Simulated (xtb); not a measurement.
xtb input (GFN2-xTB):

```bash
xtb mol.xyz --gfn 2 --sp --chrg 1 --uhf 0
```
mol.xyz:
```
3

La     0.27970784     0.03648198    -0.04906368
F     -1.23843632     1.13600453    -0.92472141
F     -0.53304669    -1.36705710     1.23545805
```

End of the output:

```
         :::::::::::::::::::::::::::::::::::::::::::::::::::::
         ::                     SUMMARY                     ::
         :::::::::::::::::::::::::::::::::::::::::::::::::::::
         :: total energy             -10.211445098793 Eh    ::
         :: gradient norm              0.047033346247 Eh/a0 ::
         :: HOMO-LUMO gap              1.959673157974 eV    ::
         ::.................................................::
         :: SCC energy               -10.217405038728 Eh    ::
         :: -> isotropic ES            0.156835642635 Eh    ::
         :: -> anisotropic ES          0.005881314914 Eh    ::
         :: -> anisotropic XC         -0.015262389825 Eh    ::
         :: -> dispersion             -0.001049184559 Eh    ::
         :: repulsion energy           0.005959939935 Eh    ::
         :: add. restraining           0.000000000000 Eh    ::
         :: total charge               1.000000000000 e     ::
         :::::::::::::::::::::::::::::::::::::::::::::::::::::

           -------------------------------------------------
          |                Property Printout                |
           -------------------------------------------------

    * Orbital Energies and Occupations

         #    Occupation            Energy/Eh            Energy/eV
      -------------------------------------------------------------
         1        2.0000           -1.1522971             -31.3556
         2        2.0000           -1.1254190             -30.6242
         3        2.0000           -0.8389963             -22.8303
         4        2.0000           -0.7867174             -21.4077
         5        2.0000           -0.7815011             -21.2657
         6        2.0000           -0.7794839             -21.2108
         7        2.0000           -0.7785322             -21.1849
         8        2.0000           -0.7766781             -21.1345 (HOMO)
         9                         -0.7046615             -19.1748 (LUMO)
        10                         -0.6401201             -17.4186
        11                         -0.6395287             -17.4025
        12                         -0.6374142             -17.3449
        13                         -0.6266798             -17.0528
        14                         -0.6193702             -16.8539
        15                         -0.3235238              -8.8035
        16                         -0.1145444              -3.1169
        17                         -0.0279723              -0.7612
      -------------------------------------------------------------
                  HL-Gap            0.0720167 Eh            1.9597 eV
             Fermi-level           -0.7406698 Eh          -20.1547 eV

     #   Z          covCN         q      C6AA      α(0)
     1  57 La       1.232     1.075  1785.769   160.901
     2   9 F        0.616    -0.038     9.721     3.678
     3   9 F        0.616    -0.038     9.721     3.678

 Mol. C6AA /au·bohr⁶  :       2211.476124
 Mol. C8AA /au·bohr⁸  :     495100.737142
 Mol. α(0) /au        :        168.257744

Wiberg/Mayer (AO) data.
largest (>0.10) Wiberg bond orders for each atom

 ---------------------------------------------------------------------------
     #   Z sym  total        # sym  WBO       # sym  WBO       # sym  WBO
 ---------------------------------------------------------------------------
     1  57 La   2.282 --     2 F    1.141     3 F    1.141
     2   9 F    1.437 --     1 La   1.141     3 F    0.296
     3   9 F    1.437 --     1 La   1.141     2 F    0.296
 ---------------------------------------------------------------------------

Topologies differ in total number of bonds
Writing topology from bond orders to xtbtopo.mol

molecular dipole:
                 x           y           z       tot (Debye)
 q only:        0.695       0.091      -0.122
   full:        1.415       0.185      -0.248       3.682
molecular quadrupole (traceless):
                xx          xy          yy          xz          yz          zz
 q only:        0.421       0.196      -0.292      -0.177       0.543      -0.129
  q+dip:        0.606       0.458      -0.543      -0.356       1.664      -0.063
   full:        0.367       1.080      -0.886      -0.675       5.031       0.518

           -------------------------------------------------
          | TOTAL ENERGY              -10.211445098793 Eh   |
          | GRADIENT NORM               0.047033346247 Eh/α |
          | HOMO-LUMO GAP               1.959673157974 eV   |
           -------------------------------------------------

------------------------------------------------------------------------
Note: The following floating-point exceptions are signalling: IEEE_UNDERFLOW_FLAG IEEE_DENORMAL
normal termination of xtb
------------------------------------------------------------------------
 total:
 SCF:
```
